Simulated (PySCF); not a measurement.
Mayer bond orders and bond lengths

Compound: C₇H₁₃ClSi.
Atom-mapped SMILES: `[CH3:1][SiH:2]([CH3:3])[CH2:4][CH2:5][C:6]#[C:7][CH2:8][Cl:9]` (hydrogens: H10, H11, H12 on C1; H13 on Si2; H14, H15, H16 on C3; H17, H18 on C4; H19, H20 on C5; H21, H22 on C8)

Structure used (GFN2-xTB), in Å, numbered top down from 1:
```
atom  x, y, z in Å
C1    -2.9600   -1.5395    0.5940
Si2   -1.9549   -0.3394   -0.4844
C3    -2.6423    1.4276   -0.3123
C4    -0.1320   -0.3790    0.0859
C5     0.7698    0.5466   -0.7363
C6     2.1520    0.4363   -0.3210
C7     3.2771    0.3238    0.0822
C8     4.6447    0.1442    0.4923
Cl9    5.4650   -1.0678   -0.5696
H10   -3.9992   -1.5648    0.2818
H11   -2.9402   -1.2530    1.6416
H12   -2.5731   -2.5515    0.5248
H13   -2.0238   -0.7542   -1.8988
H14   -2.1531    2.1155   -0.9957
H15   -2.5063    1.8128    0.6949
H16   -3.7054    1.4557   -0.5306
H17    0.2578   -1.3957    0.0160
H18   -0.0565   -0.0949    1.1375
H19    0.4449    1.5839   -0.6224
H20    0.7046    0.2872   -1.7964
H21    4.7060   -0.2449    1.5098
H22    5.2143    1.0706    0.4042
```

Bond orders from the PBE0/pcSseg-1 density (PySCF). Isolated species at its GFN2-xTB geometry (one conformer only).

Task: How far do the computed orders between heavy atoms stray from the drawn ones?

Result: The largest departure is 0.532, at C6–C7 (drawn triple, 2.468). Drawn single, order above 1.12: C5–C6 (1.209) and C7–C8 (1.125). Drawn double or triple, more than 0.30 short of the drawn order: C6–C7 (2.468).

Task: Set the Mayer orders of the bonds beside their lengths.

Result: 
```
   bond  drawn as  length (Å)  Mayer order
 C1–Si2    single       1.901        0.967
 Si2–C3    single       1.904        0.957
 Si2–C4    single       1.910        0.886
  C4–C5    single       1.532        1.036
  C5–C6    single       1.448        1.209
  C6–C7    triple       1.200        2.468
  C7–C8    single       1.439        1.125
 C8–Cl9    single       1.808        1.028
 C1–H10    single       1.085        0.960
 C1–H11    single       1.086        0.952
 C1–H12    single       1.086        0.960
Si2–H13    single       1.476        0.957
 C3–H14    single       1.086        0.957
 C3–H15    single       1.087        0.952
 C3–H16    single       1.086        0.962
 C4–H17    single       1.091        0.947
 C4–H18    single       1.092        0.941
 C5–H19    single       1.093        0.904
 C5–H20    single       1.093        0.905
 C8–H21    single       1.091        0.913
 C8–H22    single       1.091        0.916
```

Bonds between the same two heavy elements. C–Si: lowest Si2–C4 (0.886, 1.910 Å), highest C1–Si2 (0.967, 1.901 Å). C–C: lowest C4–C5 (1.036, 1.532 Å), highest C6–C7 (2.468, 1.200 Å); in 1 of the 6 pairs the longer bond (by over 0.003 Å) has the higher order (by 0.02 or more).

Task: Sum the orders of all bonds at each heavy atom with more than one neighbour and set the sums beside the valence in the SMILES.

Result: C1 3.839 (drawn 4), Si2 3.767 (drawn 4), C3 3.828 (drawn 4), C4 3.810 (drawn 4), C5 4.054 (drawn 4), C6 3.677 (drawn 4), C7 3.593 (drawn 4), C8 3.982 (drawn 4). Orders between atoms that aren't bonded are not in these sums.

Mayer orders depend on the basis set.

Time and hardware: the PBE0/pcSseg-1 NMR shielding run behind this (22 atoms in its input) needed 1.8 min of wall time on one thread of Arm Neoverse N1, with a peak memory of 1.1 GiB. The host was shared with other jobs, which can slow a run.
